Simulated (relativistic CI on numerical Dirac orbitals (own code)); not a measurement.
# Forbidden transitions in Og⁶⁵⁺

Calculated at this level of theory: Dirac-Coulomb-Breit CI, orbitals from a KLI potential per configuration, a model potential for QED, unscaled Slater integrals (own radial code, finite nucleus).

Configurations in the expansion (outside the closed core [Ar] 3d10): 4s²4p⁶4d¹⁰4f⁷, 4s²4p⁶4d⁹4f⁸, 4s²4p⁶4d¹⁰4f⁶5s, 4s²4p⁵4d¹⁰4f⁸, 4s²4p⁶4d¹⁰4f⁵5s², 4s²4p⁶4d¹⁰4f⁶5p, 4s4p⁶4d¹⁰4f⁸, 4s²4p⁶4d¹⁰4f⁶6s, 4p⁶4d¹⁰4f⁹, 4p⁶4d¹⁰4f⁷5s². Levels of other configurations are missing.

```
λ vac (nm)                       Lower                       Upper  Type   A (s⁻¹)  E lower (eV)  E upper (eV)
    19.808    4s²4p⁶4d¹⁰4f⁷ ⁴D°7/2 [1]    4s²4p⁶4d¹⁰4f⁷ ²G°9/2 [9]    M1  1.13e+05         0.000        62.593
    20.465    4s²4p⁶4d¹⁰4f⁷ ⁶P°7/2 [2]   4s²4p⁶4d¹⁰4f⁷ ⁶P°5/2 [23]    M1  1.67e+06        45.701       106.286
    20.935    4s²4p⁶4d¹⁰4f⁷ ⁴H°9/2 [3]  4s²4p⁶4d¹⁰4f⁷ ⁴G°11/2 [32]    M1  5.76e+05        53.656       112.880
    21.515    4s²4p⁶4d¹⁰4f⁷ ⁶P°7/2 [2]   4s²4p⁶4d¹⁰4f⁷ ⁶D°9/2 [21]    M1  1.03e+06        45.701       103.328
    21.907    4s²4p⁶4d¹⁰4f⁷ ⁴F°5/2 [4]   4s²4p⁶4d¹⁰4f⁷ ⁴F°3/2 [30]    M1  3.55e+06        54.156       110.752
    22.559    4s²4p⁶4d¹⁰4f⁷ ⁴H°9/2 [3]   4s²4p⁶4d¹⁰4f⁷ ⁶D°7/2 [26]    M1  5.68e+05        53.656       108.616
    22.766    4s²4p⁶4d¹⁰4f⁷ ⁴F°5/2 [4]   4s²4p⁶4d¹⁰4f⁷ ⁶D°7/2 [26]    M1  1.82e+05        54.156       108.616
    22.814   4s²4p⁶4d¹⁰4f⁷ ²L°17/2 [5]  4s²4p⁶4d¹⁰4f⁷ ²M°19/2 [29]    M1  7.52e+05        55.252       109.598
    22.894    4s²4p⁶4d¹⁰4f⁷ ⁴D°7/2 [1]    4s²4p⁶4d¹⁰4f⁷ ⁴F°5/2 [4]    M1  2.50e+06         0.000        54.156
    23.107    4s²4p⁶4d¹⁰4f⁷ ⁴D°7/2 [1]    4s²4p⁶4d¹⁰4f⁷ ⁴H°9/2 [3]    M1  1.36e+06         0.000        53.656
    23.138   4s²4p⁶4d¹⁰4f⁷ ²H°11/2 [6]  4s²4p⁶4d¹⁰4f⁷ ⁴G°11/2 [32]    M1  1.55e+06        59.296       112.880
    23.431    4s²4p⁶4d¹⁰4f⁷ ⁴H°9/2 [3]  4s²4p⁶4d¹⁰4f⁷ ⁶I°11/2 [24]    M1  1.33e+06        53.656       106.571
    23.460   4s²4p⁶4d¹⁰4f⁷ ²I°13/2 [8]  4s²4p⁶4d¹⁰4f⁷ ⁴G°11/2 [32]    M1  1.78e+05        60.031       112.880
    23.625   4s²4p⁶4d¹⁰4f⁷ ²L°17/2 [5]  4s²4p⁶4d¹⁰4f⁷ ⁶I°15/2 [25]    M1  8.86e+05        55.252       107.733
    23.738   4s²4p⁶4d¹⁰4f⁷ ²I°13/2 [8]  4s²4p⁶4d¹⁰4f⁷ ⁴H°13/2 [31]    M1  1.35e+06        60.031       112.262
    23.784    4s²4p⁶4d¹⁰4f⁷ ⁴F°5/2 [4]   4s²4p⁶4d¹⁰4f⁷ ⁶P°5/2 [23]    M1  2.17e+06        54.156       106.286
    24.469    4s²4p⁶4d¹⁰4f⁷ ⁶P°7/2 [2]   4s²4p⁶4d¹⁰4f⁷ ⁸S°7/2 [20]    M1  4.09e+06        45.701        96.372
    24.961    4s²4p⁶4d¹⁰4f⁷ ⁴H°9/2 [3]   4s²4p⁶4d¹⁰4f⁷ ⁶D°9/2 [21]    M1  1.26e+06        53.656       103.328
    25.083   4s²4p⁶4d¹⁰4f⁷ ²H°11/2 [6]  4s²4p⁶4d¹⁰4f⁷ ⁶I°13/2 [27]    M1  8.35e+05        59.296       108.725
    25.123   4s²4p⁶4d¹⁰4f⁷ ²L°17/2 [5]  4s²4p⁶4d¹⁰4f⁷ ⁶I°17/2 [22]    M1  1.86e+06        55.252       104.602
    25.462   4s²4p⁶4d¹⁰4f⁷ ²I°13/2 [8]  4s²4p⁶4d¹⁰4f⁷ ⁶I°13/2 [27]    M1  2.13e+05        60.031       108.725
    25.470    4s²4p⁶4d¹⁰4f⁷ ²F°7/2 [7]   4s²4p⁶4d¹⁰4f⁷ ⁶D°7/2 [26]    M1  1.43e+06        59.937       108.616
    25.806  4s²4p⁶4d¹⁰4f⁷ ⁴I°15/2 [11]  4s²4p⁶4d¹⁰4f⁷ ⁴H°13/2 [31]    M1  2.22e+05        64.217       112.262
    25.991   4s²4p⁶4d¹⁰4f⁷ ²I°13/2 [8]  4s²4p⁶4d¹⁰4f⁷ ⁶I°15/2 [25]    M1  5.24e+05        60.031       107.733
    26.640   4s²4p⁶4d¹⁰4f⁷ ²I°13/2 [8]  4s²4p⁶4d¹⁰4f⁷ ⁶I°11/2 [24]    M1  4.03e+05        60.031       106.571
    27.129    4s²4p⁶4d¹⁰4f⁷ ⁴D°7/2 [1]    4s²4p⁶4d¹⁰4f⁷ ⁶P°7/2 [2]    M1  2.12e+06         0.000        45.701
    27.856  4s²4p⁶4d¹⁰4f⁷ ⁴I°15/2 [11]  4s²4p⁶4d¹⁰4f⁷ ⁶I°13/2 [27]    M1  3.43e+05        64.217       108.725
    28.158   4s²4p⁶4d¹⁰4f⁷ ²H°11/2 [6]   4s²4p⁶4d¹⁰4f⁷ ⁶D°9/2 [21]    M1  2.84e+05        59.296       103.328
    28.192    4s²4p⁶4d¹⁰4f⁷ ²G°9/2 [9]  4s²4p⁶4d¹⁰4f⁷ ⁶I°11/2 [24]    M1  2.01e+05        62.593       106.571
    28.574    4s²4p⁶4d¹⁰4f⁷ ²F°7/2 [7]   4s²4p⁶4d¹⁰4f⁷ ⁶D°9/2 [21]    M1  2.46e+05        59.937       103.328
```

Terms are leading LS components. Brackets give the number of a level in order of energy, since labels repeat. The list gives strong lines, with weight on those to low levels, among the lowest 400 of 8893 levels, so that lines to higher ones, which can be the strongest, are missing. Levels whose partners in the same complex of configurations lie outside the list can be far off, and so can their lines. Rates are taken at the computed energies, electric ones in the length gauge.

At this charge energies of transitions that change n are usually good to better than 1 %, and those within a shell (Δn = 0) to a few per cent.

LS names give the leading component of a level, which can be under half, so a name can repeat, a term be missing and a line seem to break the LS rules.

Run time: the run behind this needed 7.7 s on one thread (processor not recorded).
